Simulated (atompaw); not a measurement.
PBE PAW (atompaw) dataset for boron (B), scalar-relativistic all-electron reference.

The input file (atompaw 4.2.0.5):

```
B 5
GGA-PBE scalarrelativistic loggrid 1500 logderivrange -4 5 226
2 2 0 0 0 0
2 0 1.5
2 1 0
0 0 0
c
v
v
1
1.75 1.60 1.60 0.90
y
2.1
n
y
-0.65
n
custom rrkj vanderbiltortho gaussian
2 -0.5 ultrasoft
1.75
1.75
1.75
1.75
PWSCFOUT
UPFDX 0.0125d0 UPFXMIN -7.d0 UPFZMESH 5.d0
END
```

Command:

```bash
atompaw < B.input > B.log
```

Resulting log (summary file):

```
Completed calculations for B (AE)

 Exchange-correlation type: GGA, Perdew-Burke-Ernzerhof

 Radial integration grid is logarithmic
 r0 =   1.4561695E-03 h =   7.2808477E-03   n =      1500 rmax =   8.0000000E+01

 Scalar relativistic calculation

 AEatom converged in  18 iterations
   nz     =   5.00
   delta  =       4.294008889649E-17

 All Electron Orbital energies:
  n  l      occupancy      energy
  1  0      2.0000000E+00 -1.4849343E+01
  2  0      1.5000000E+00 -1.8658718E+00
  2  1      0.0000000E+00 -1.4153929E+00

 Total energy
   Total                    :      -47.77816893692090

 ---
 Completed calculations for B (SC)

 Exchange-correlation type: GGA, Perdew-Burke-Ernzerhof

 Radial integration grid is logarithmic
 r0 =   1.4561695E-03 h =   7.2808477E-03   n =      1500 rmax =   8.0000000E+01

 Scalar relativistic calculation

 SCatom converged in   1 iterations
   nz     =   5.00
   delta  =       1.168337760034E-19

 Valence Electron Orbital energies:
  n  l      occupancy      energy
   2  0      1.5000000E+00 -1.8658718E+00
   2  1      0.0000000E+00 -1.4153929E+00

 Total energy
   Total                    :      -47.77816893686654
   Valence                  :       -9.54607362775712

 PAW parameters:
       lmax =            1
         rc =    1.7613036018325827
        irc =          976
   rc_shape =    1.6021093706652012
    rc_vloc =    1.6021093706652012
    rc_core =   0.90070927405416934
   Vloc: Non norm-conserving form with l= 2;e=  -5.0000E-01
   Projector type: RRKJ pseudization + Vanderbilt ortho.
   Gaussian compensation charge shape with gausstol =   1.0000E-04

 Number of basis functions     4
 No.   n  nodes  l      Energy         Cp coeff         Occ
  1    2    1    0   -0.1865872E+01  0.7249226E+01  0.1500000E+01
  2  999    2    0    0.2100000E+01  0.4674031E+00  0.0000000E+00
  3    2    0    1   -0.1415393E+01  0.3429894E+03  0.0000000E+00
  4  999    1    1   -0.6500000E+00  0.4459785E+02  0.0000000E+00

 Eigenvalues of overlap operator (in the basis of projectors):
    1        1.31514853E-01
    2        3.57088461E-01
    3        8.74624136E+00
    4        1.93585216E+02

 Orbital leakage outside PAW augmentation regions
   orb  is_core?  %out_of_sphere
   1 0    T           0.00
   2 0    F          41.28
   2 1    F          40.66

 Summary of PAW energies
   Total valence energy     :     -9.54607618179142
   Smooth energy            :      9.36224455543671
   One center               :    -18.90832073722812
   Smooth kinetic           :      1.34369530111341
   Vloc energy              :      0.42539833742539
   Smooth exch-corr         :     -1.36336416151985
   One-center xc            :     -5.38422523017223
```

The run took about 0.65 s on one core of a shared server CPU.
